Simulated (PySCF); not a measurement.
Mayer bond orders and bond lengths

Species: C₂H₉FOSi₂.
Atom-mapped SMILES: `[CH3:1][SiH2:2][O:3][SiH2:4][CH2:5][F:6]` (hydrogens: H7, H8, H9 on C1; H10, H11 on Si2; H12, H13 on Si4; H14, H15 on C5)

Cartesian coordinates in Å at the GFN2-xTB level; atoms count from 1:
```xyz
15
C2H9FOSi2 angstrom
C     -2.6025    0.2629   -0.4753
Si    -1.4284   -1.0936    0.1350
O      0.0948   -0.5070    0.1534
Si     1.2906    0.4900    0.5831
C      2.6356    0.2348   -0.7549
F      3.7312    1.0390   -0.4990
H     -2.3247    0.6106   -1.4672
H     -3.6264   -0.0944   -0.5276
H     -2.5883    1.1245    0.1878
H     -1.3393   -2.2246   -0.7869
H     -1.7496   -1.4992    1.5045
H      0.8170    1.8733    0.5609
H      1.7816    0.0825    1.8969
H      3.0124   -0.7915   -0.7854
H      2.2916    0.5007   -1.7586
```

Bond orders from the PBE0/pcSseg-1 density (PySCF). Isolated species at its GFN2-xTB geometry (one conformer only).

Q: Where do the orders between heavy atoms depart from those drawn in the SMILES?

A: The largest departure is 0.162, at C5–F6 (drawn single, 0.838). Drawn single, order below 0.88: C5–F6 (0.838).

Q: Give the Mayer order of every bond, beside its length.

A: 
```csv
bond,drawn as,length (Å),Mayer order
C1–Si2,single,1.895,0.948
Si2–O3,single,1.632,0.902
O3–Si4,single,1.615,0.943
Si4–C5,single,1.914,0.899
C5–F6,single,1.383,0.838
C1–H7,single,1.087,0.959
C1–H8,single,1.086,0.958
C1–H9,single,1.087,0.958
Si2–H10,single,1.462,0.925
Si2–H11,single,1.464,0.928
Si4–H12,single,1.462,0.925
Si4–H13,single,1.461,0.930
C5–H14,single,1.094,0.949
C5–H15,single,1.094,0.949
```

By pair of heavy elements: C–Si: lowest Si4–C5 (0.899, 1.914 Å), highest C1–Si2 (0.948, 1.895 Å). O–Si: lowest Si2–O3 (0.902, 1.632 Å), highest O3–Si4 (0.943, 1.615 Å).

Q: Sum the orders of all bonds at each heavy atom with more than one neighbour and set the sums beside the valence in the SMILES.

A: C1 3.823 (drawn 4), Si2 3.703 (drawn 4), O3 1.845 (drawn 2), Si4 3.697 (drawn 4), C5 3.635 (drawn 4). Orders between atoms that aren't bonded are not in these sums.

The Mayer order sums products of elements of PS (density times overlap matrix) between the two atoms' basis functions, so it depends on the basis set.

Time and hardware: the PBE0/pcSseg-1 NMR shielding run behind this (15 atoms in its input) took 32 s of wall time on one thread (processor not recorded).
